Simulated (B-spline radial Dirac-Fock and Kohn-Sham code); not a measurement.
Auger decay of the N6 hole in Np

System: neutral neptunium, configuration [Rn] 5f4 6d1 7s2.

The run's input, task.json:

```json
{"items": [{
  "Z": 93,
  "q": 0,
  "cfg": [[1, 0, 2], [2, 0, 2], [2, 1, 6], [3, 0, 2], [3, 1, 6], [3, 2, 10], [4, 0, 2], [4, 1, 6], [4, 2, 10], [4, 3, 14], [5, 0, 2], [5, 1, 6], [5, 2, 10], [5, 3, 4], [6, 0, 2], [6, 1, 6], [6, 2, 1], [7, 0, 2]],
  "A": 237,
  "rrms": 5.7436,
  "do": ["binding", "quiet", "decay"],
  "holes": ["K", "L1", "L2", "L3", "M1", "M2", "M3", "M4", "M5", "N1", "N2", "N3", "N4", "N5", "N6", "N7"]
}]}
```

Command: `python xray_run.py task.json out`

Calculated with a B-spline atomic structure program, using a relativistic independent-particle model: LDA orbitals of the hole state, radiative multipoles to third order, Auger rates from the Coulomb interaction with a continuum orbital, Dirac-Fock energies. Kinetic energies are configuration averages from the vacuum level; the two-hole energies are estimated from single-hole states.

| transition | kinetic energy (eV) | width (meV) | share (%) |
| --- | --- | --- | --- |
| N6-O2O5 | 14.71 | 7.72 | 2.6 |
| N6-O1O6 | 51.34 | 18.2 | 6.0 |
| N6-O3O4 | 64.69 | 28.5 | 9.5 |
| N6-O3O5 | 74.87 | 24.0 | 8.0 |
| N6-O2O6 | 120.4 | 18.2 | 6.1 |
| N6-O4O4 | 169.0 | 7.46 | 2.5 |
| N6-O4O5 | 177.6 | 13.1 | 4.4 |
| N6-O3O6 | 178.5 | 29.1 | 9.7 |
| N6-O4O6 | 283.2 | 27.0 | 9.0 |
| N6-O5O6 | 291.4 | 38.4 | 12.8 |

The listed channels hold 70 % of the non-radiative rate. Summed by principal shells, of 0.301 eV in all: NOO 81.9 %, NOP 17.2 %, NOQ 0.6 %, NPP 0.3 %.
